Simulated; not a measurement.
C2H11NSi, singlet: a nudged elastic band.

Input (in.yaml):

```yaml
crystal:
  periodic: [false, false, false]
  atoms:
    - {symbol: Si, position_ang: [0.084230, -0.882953, -1.333890]}
    - {symbol: N, position_ang: [0.447846, -1.783698, 0.093531]}
    - {symbol: H, position_ang: [0.372413, -1.603710, -2.613626]}
    - {symbol: H, position_ang: [-1.380946, -0.623790, -1.300869]}
    - {symbol: C, position_ang: [1.067128, 0.700497, -1.328400]}
    - {symbol: H, position_ang: [-0.605576, 0.214121, 1.704319]}
    - {symbol: C, position_ang: [-1.130414, 1.133366, 1.965623]}
    - {symbol: H, position_ang: [1.406747, -2.022834, 0.293477]}
    - {symbol: H, position_ang: [-0.160707, -2.542808, 0.356914]}
    - {symbol: H, position_ang: [0.830957, 1.302852, -0.448951]}
    - {symbol: H, position_ang: [0.850132, 1.289850, -2.222861]}
    - {symbol: H, position_ang: [2.140709, 0.492598, -1.323116]}
    - {symbol: H, position_ang: [-1.841370, 0.936419, 2.768187]}
    - {symbol: H, position_ang: [-0.413323, 1.885008, 2.296955]}
    - {symbol: H, position_ang: [-1.667627, 1.504985, 1.092608]}
basis:
  gaussian: {orbitals: def2-SVP}
hamiltonian: {xc: pbe0, dispersion: d4}
neb:
  images: 5
  climbing: true
  max_iterations: 30
  initial_path: idpp
  final_atoms:
    - {symbol: Si, position_ang: [-0.804406, 0.307119, -0.970804]}
    - {symbol: N, position_ang: [1.139592, -1.641517, 1.362692]}
    - {symbol: H, position_ang: [-0.859007, -1.184622, -1.051516]}
    - {symbol: H, position_ang: [-1.701101, 0.815462, -2.051221]}
    - {symbol: C, position_ang: [0.945658, 0.889539, -1.273441]}
    - {symbol: H, position_ang: [0.834823, -1.979850, 2.267208]}
    - {symbol: C, position_ang: [-1.437885, 0.870144, 0.695132]}
    - {symbol: H, position_ang: [2.087382, -1.971013, 1.226152]}
    - {symbol: H, position_ang: [0.562560, -2.095833, 0.664564]}
    - {symbol: H, position_ang: [1.594279, 0.514413, -0.478338]}
    - {symbol: H, position_ang: [0.996436, 1.981376, -1.273506]}
    - {symbol: H, position_ang: [1.325672, 0.534301, -2.233998]}
    - {symbol: H, position_ang: [-2.449661, 0.504000, 0.883641]}
    - {symbol: H, position_ang: [-0.776453, 0.494966, 1.479586]}
```

Run by:

```bash
dft run in.yaml --threads 8 --pin off --events-out ev --progress --plain --max-ram 19148MiB
```

Output of the program:

```
Error: invalid value for `neb.final_atoms`: lists 14 atoms but crystal.atoms has 15 — the final endpoint must contain the same atoms in the same order
```

The run took 0.05 s on 8 CPU threads of a Oxide Virtual Turin-like (shared host), with 0.64 GiB of host memory at its peak.


The program refused the input. The final structure lists one atom fewer than the first.